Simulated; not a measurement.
Coupled-cluster diagnostics for Ni(methallyl)Me(PH3) (C5H13NiP).

Geometry of the singlet (PBE0-D4/def2-SVP):

```xyz
20

Ni    0.0554    0.4409   -0.3292
C     1.5088   -0.8265    0.3276
C     0.2920   -1.4941    0.0706
C    -0.5021   -2.1008    1.1929
C    -0.2916   -1.3032   -1.2032
H     2.2534   -0.7250   -0.4721
H     1.9245   -0.8551    1.3405
H    -0.3047   -3.1845    1.2400
H    -0.2270   -1.6701    2.1668
H    -1.5829   -1.9659    1.0415
H     0.3452   -1.2213   -2.0924
H    -1.3018   -1.6755   -1.3926
C    -1.3680    1.3819   -1.2346
H    -0.9751    2.2381   -1.8157
H    -2.0683    1.8049   -0.4886
H    -1.9628    0.7661   -1.9270
P     0.8375    2.1702    0.6508
H     2.1642    2.5797    0.3417
H     0.9853    2.1959    2.0662
H     0.2181    3.4442    0.5167
```

Correlated methods freeze 15 core orbitals; core or outer-core shells of Ni are correlated, in sets that lack core-valence functions.

**Question.** Estimate the CCSD(T) correlation energy, the shares of MP2 and (T), T1 and the reference's ⟨S²⟩ for: charge 0, singlet, own geometry in def2-SVP; and the rough time on 4 threads of Arm Neoverse N1 on a shared host.

**Answer.** 
| state | basis | correlation (eV) | MP2 share (%) | (T) share (%) | T1 | ⟨S²⟩ (pure) | wall time | remarks |
| --- | --- | --- | --- | --- | --- | --- | --- | --- |
| charge 0, singlet, own geometry | def2-SVP | -40.025 | 91.9 | 4.2 | 0.042 | 0.00 (0.00) | 5.2 min | restricted SCF unstable |
Customary marks for T1 are 0.02 (closed shells), 0.045 (open shells) and about 0.05 (3d metals). T1 exceeds 0.02 in 1 of 1 rows and 0.045 in 0; the higher it lies, the less the single-reference result can be trusted.
